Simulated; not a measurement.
Values are calculated unless marked as measured or tabulated.
Nd X, 51 electrons, occupied as [Kr] 4d10 5s2 5p(1/2: 1, 3/2: 2) (not the ground configuration).

Code: a radial shooting solver on a logarithmic mesh with Libxc functionals. Model: Dirac Kohn-Sham, BLYP, spin-unpolarised, spherical densities, finite nucleus; Fermi nuclear charge, rms radius 4.9123 fm.

Energy parts (eV):
part                      energy
total                 -261475.23
kinetic                282038.62
electron-nucleus      -630793.89
Hartree                 93214.90
exchange-correlation    -5934.85

Orbitals (lengths in bohr, moments of r in powers of bohr; <r^-3> diverges for s and p1/2):
orbital  occ.  eigenvalue (eV)   <1/r>  <r^-3>  small-component weight
1s1/2       2        -43520.83   66.05       -                4.95e-02
2s1/2       2        -7170.919   15.63       -                1.08e-02
2p1/2       2        -6793.042   15.61       -                1.09e-02
2p3/2       4        -6272.981   14.03    7950                1.02e-02
3s1/2       2        -1684.595   5.663       -                3.35e-03
3p1/2       2        -1523.189   5.577       -                3.29e-03
3p3/2       4        -1419.400   5.181    1633                3.10e-03
3d3/2       4        -1137.947   5.049   269.8                2.98e-03
3d5/2       6        -1115.541   4.950   243.6                2.92e-03
4s1/2       2        -458.9735   2.390       -                1.08e-03
4p1/2       2        -397.4628   2.292       -                1.01e-03
4p3/2       4        -373.8959   2.163   372.8                9.52e-04
4d3/2       4        -272.0734   1.968   53.25                8.15e-04
4d5/2       6        -267.7316   1.937   47.70                7.98e-04
5s1/2       2        -165.5509   1.067       -                3.26e-04
5p1/2       1        -144.7668  0.9965       -                2.93e-04
5p3/2       2        -139.3832  0.9551   85.95                2.78e-04

The highest occupied level is 5p3/2 at -139.38 eV. The density falls to 0.001 e/bohr^3 at r = 2.70 bohr.

The calculation behind this took 0.3 s (wall time) on one thread (processor not recorded).
